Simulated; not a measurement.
Values are calculated unless marked as measured or tabulated.
All-electron atom: Th3+ in [Xe] 4f14 5d10 5f1 6s1 6p6 6f1 (not the ground configuration).

Code: a radial shooting solver on a logarithmic mesh with Libxc functionals. Model: scalar-relativistic Kohn-Sham, LDA (Slater exchange, Perdew-Wang correlation), spin-polarised, spherical densities, point nucleus; open shells are filled with parallel spins first (spin-orbit coupling, left out, can overturn this in heavy ions).

Energy parts (eV):
part                       energy
total                  -719218.46
kinetic                 839103.17
electron-nucleus      -1812724.57
Hartree                 266359.37
exchange-correlation    -11956.43

Orbitals (lengths in bohr, moments of r in powers of bohr; r(90%) holds 90 % of the orbital's charge):
[
 {"orbital": "1s up", "occ.": "1", "eigenvalue (eV)": "-110008.7", "<r^4>": "2.197e-07", "r(90%)": "0.0260", "<r>": "0.01409", "<r^2>": "0.0002782"},
 {"orbital": "1s down", "occ.": "1", "eigenvalue (eV)": "-110008.6", "<r^4>": "2.197e-07", "r(90%)": "0.0260", "<r>": "0.01409", "<r^2>": "0.0002782"},
 {"orbital": "2s up", "occ.": "1", "eigenvalue (eV)": "-20422.25", "<r^4>": "0.00003043", "r(90%)": "0.0924", "<r>": "0.05921", "<r^2>": "0.004171"},
 {"orbital": "2s down", "occ.": "1", "eigenvalue (eV)": "-20422.20", "<r^4>": "0.00003043", "r(90%)": "0.0924", "<r>": "0.05921", "<r^2>": "0.004171"},
 {"orbital": "2p up", "occ.": "3", "eigenvalue (eV)": "-17092.91", "<r^4>": "0.00002717", "r(90%)": "0.0897", "<r>": "0.05488", "<r^2>": "0.003691"},
 {"orbital": "2p down", "occ.": "3", "eigenvalue (eV)": "-17092.87", "<r^4>": "0.00002717", "r(90%)": "0.0897", "<r>": "0.05488", "<r^2>": "0.003691"},
 {"orbital": "3s up", "occ.": "1", "eigenvalue (eV)": "-5137.742", "<r^4>": "0.001077", "r(90%)": "0.224", "<r>": "0.1528", "<r^2>": "0.02673"},
 {"orbital": "3s down", "occ.": "1", "eigenvalue (eV)": "-5137.615", "<r^4>": "0.001077", "r(90%)": "0.224", "<r>": "0.1528", "<r^2>": "0.02673"},
 {"orbital": "3p up", "occ.": "3", "eigenvalue (eV)": "-4208.774", "<r^4>": "0.001266", "r(90%)": "0.234", "<r>": "0.1566", "<r^2>": "0.02845"},
 {"orbital": "3p down", "occ.": "3", "eigenvalue (eV)": "-4208.644", "<r^4>": "0.001266", "r(90%)": "0.234", "<r>": "0.1566", "<r^2>": "0.02845"},
 {"orbital": "3d up", "occ.": "5", "eigenvalue (eV)": "-3376.570", "<r^4>": "0.0009748", "r(90%)": "0.220", "<r>": "0.1422", "<r^2>": "0.02365"},
 {"orbital": "3d down", "occ.": "5", "eigenvalue (eV)": "-3376.460", "<r^4>": "0.0009748", "r(90%)": "0.220", "<r>": "0.1422", "<r^2>": "0.02365"},
 {"orbital": "4s up", "occ.": "1", "eigenvalue (eV)": "-1310.602", "<r^4>": "0.02210", "r(90%)": "0.475", "<r>": "0.3318", "<r^2>": "0.1242"},
 {"orbital": "4s down", "occ.": "1", "eigenvalue (eV)": "-1310.473", "<r^4>": "0.02210", "r(90%)": "0.475", "<r>": "0.3318", "<r^2>": "0.1242"},
 {"orbital": "4p up", "occ.": "3", "eigenvalue (eV)": "-1006.970", "<r^4>": "0.03048", "r(90%)": "0.515", "<r>": "0.3567", "<r^2>": "0.1445"},
 {"orbital": "4p down", "occ.": "3", "eigenvalue (eV)": "-1006.840", "<r^4>": "0.03047", "r(90%)": "0.515", "<r>": "0.3567", "<r^2>": "0.1445"},
 {"orbital": "4d up", "occ.": "5", "eigenvalue (eV)": "-692.7234", "<r^4>": "0.03870", "r(90%)": "0.549", "<r>": "0.3709", "<r^2>": "0.1583"},
 {"orbital": "4d down", "occ.": "5", "eigenvalue (eV)": "-692.5822", "<r^4>": "0.03869", "r(90%)": "0.549", "<r>": "0.3708", "<r^2>": "0.1583"},
 {"orbital": "4f up", "occ.": "7", "eigenvalue (eV)": "-355.9998", "<r^4>": "0.04688", "r(90%)": "0.576", "<r>": "0.3703", "<r^2>": "0.1611"},
 {"orbital": "4f down", "occ.": "7", "eigenvalue (eV)": "-355.8298", "<r^4>": "0.04682", "r(90%)": "0.576", "<r>": "0.3702", "<r^2>": "0.1610"},
 {"orbital": "5s up", "occ.": "1", "eigenvalue (eV)": "-309.6540", "<r^4>": "0.4145", "r(90%)": "0.985", "<r>": "0.6970", "<r^2>": "0.5430"},
 {"orbital": "5s down", "occ.": "1", "eigenvalue (eV)": "-309.1882", "<r^4>": "0.4130", "r(90%)": "0.984", "<r>": "0.6965", "<r^2>": "0.5422"},
 {"orbital": "5p up", "occ.": "3", "eigenvalue (eV)": "-216.9215", "<r^4>": "0.6870", "r(90%)": "1.12", "<r>": "0.7855", "<r^2>": "0.6924"},
 {"orbital": "5p down", "occ.": "3", "eigenvalue (eV)": "-216.3108", "<r^4>": "0.6828", "r(90%)": "1.12", "<r>": "0.7844", "<r^2>": "0.6905"},
 {"orbital": "5d up", "occ.": "5", "eigenvalue (eV)": "-117.5219", "<r^4>": "1.466", "r(90%)": "1.36", "<r>": "0.9307", "<r^2>": "0.9836"},
 {"orbital": "5d down", "occ.": "5", "eigenvalue (eV)": "-116.6598", "<r^4>": "1.452", "r(90%)": "1.35", "<r>": "0.9284", "<r^2>": "0.9787"},
 {"orbital": "6s up", "occ.": "1", "eigenvalue (eV)": "-72.9133", "<r^4>": "9.246", "r(90%)": "2.14", "<r>": "1.517", "<r^2>": "2.562"},
 {"orbital": "6s down", "occ.": "0", "eigenvalue (eV)": "-71.5710", "<r^4>": "9.364", "r(90%)": "2.15", "<r>": "1.521", "<r^2>": "2.575"},
 {"orbital": "6p up", "occ.": "3", "eigenvalue (eV)": "-49.5392", "<r^4>": "19.41", "r(90%)": "2.58", "<r>": "1.815", "<r^2>": "3.679"},
 {"orbital": "6p down", "occ.": "3", "eigenvalue (eV)": "-48.3892", "<r^4>": "19.82", "r(90%)": "2.60", "<r>": "1.825", "<r^2>": "3.717"},
 {"orbital": "5f up", "occ.": "1", "eigenvalue (eV)": "-30.2724", "<r^4>": "12.67", "r(90%)": "2.32", "<r>": "1.476", "<r^2>": "2.598"},
 {"orbital": "5f down", "occ.": "0", "eigenvalue (eV)": "-29.1037", "<r^4>": "13.04", "r(90%)": "2.34", "<r>": "1.482", "<r^2>": "2.625"},
 {"orbital": "6d up", "occ.": "0", "eigenvalue (eV)": "-26.3088", "<r^4>": "73.90", "r(90%)": "3.63", "<r>": "2.498", "<r^2>": "7.028"},
 {"orbital": "6d down", "occ.": "0", "eigenvalue (eV)": "-25.4930", "<r^4>": "74.37", "r(90%)": "3.63", "<r>": "2.506", "<r^2>": "7.063"},
 {"orbital": "7s up", "occ.": "0", "eigenvalue (eV)": "-24.6670", "<r^4>": "191.7", "r(90%)": "4.57", "<r>": "3.260", "<r^2>": "11.78"},
 {"orbital": "7s down", "occ.": "0", "eigenvalue (eV)": "-23.8736", "<r^4>": "190.6", "r(90%)": "4.57", "<r>": "3.251", "<r^2>": "11.73"},
 {"orbital": "7p up", "occ.": "0", "eigenvalue (eV)": "-18.6347", "<r^4>": "411.8", "r(90%)": "5.54", "<r>": "3.957", "<r^2>": "17.34"},
 {"orbital": "7p down", "occ.": "0", "eigenvalue (eV)": "-17.7629", "<r^4>": "423.0", "r(90%)": "5.58", "<r>": "3.970", "<r^2>": "17.50"},
 {"orbital": "6f up", "occ.": "1", "eigenvalue (eV)": "-11.4672", "<r^4>": "868.3", "r(90%)": "6.73", "<r>": "4.683", "<r^2>": "24.58"},
 {"orbital": "6f down", "occ.": "0", "eigenvalue (eV)": "-10.6989", "<r^4>": "968.0", "r(90%)": "6.93", "<r>": "4.780", "<r^2>": "25.72"},
 {"orbital": "7f up", "occ.": "0", "eigenvalue (eV)": "-6.4493", "<r^4>": "8009", "r(90%)": "11.6", "<r>": "8.170", "<r^2>": "75.78"},
 {"orbital": "7f down", "occ.": "0", "eigenvalue (eV)": "-6.1937", "<r^4>": "9225", "r(90%)": "12.0", "<r>": "8.467", "<r^2>": "81.38"}
]

The highest occupied level is 6f up at -11.467 eV. The configuration is held as typed, so some empty levels lie below it. The density falls to 0.001 e/bohr^3 at r = 4.69 bohr. Summed over all electrons, <r^2> = 72.41 bohr^2, which gives a Langevin (diamagnetic) susceptibility term of -57.4 x 10^-6 cm^3/mol.

Run time: the run behind this took 0.42 s (wall time) on one thread (processor not recorded).
